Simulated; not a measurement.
Question: All-electron calculation, scalar-relativistic Kohn-Sham, exchange-only LDA, spin-polarised, spherical densities, finite nucleus; open shells are filled with parallel spins first (spin-orbit coupling, left out, can overturn this in heavy ions); Fermi nuclear charge, rms radius of each element as measured or else 0.836 A^(1/3) + 0.57 fm. Program: a radial shooting solver on a logarithmic mesh with Libxc functionals. Response by self-consistent Sternheimer equations with the Hartree and adiabatic exchange-only LDA kernel, the relativistic mass of each level held fixed and spin-orbit coupling left out. For heavy and open-shell atoms this level of theory can miss by tens of per cent. Rank H, Br2+, Pm, Fe3+, Ra, Zr (NIST ground configurations) by static dipole polarisability, largest first.

Answer: Ra 244.3, Pm 202.9, Zr 126.8, Br2+ 8.386, H 6.436, Fe3+ 2.021 bohr^3.

Run times: 6 timed runs behind this needed 0.48 to 3 s of wall time each (median 1.4 s), on one thread (processor not recorded).
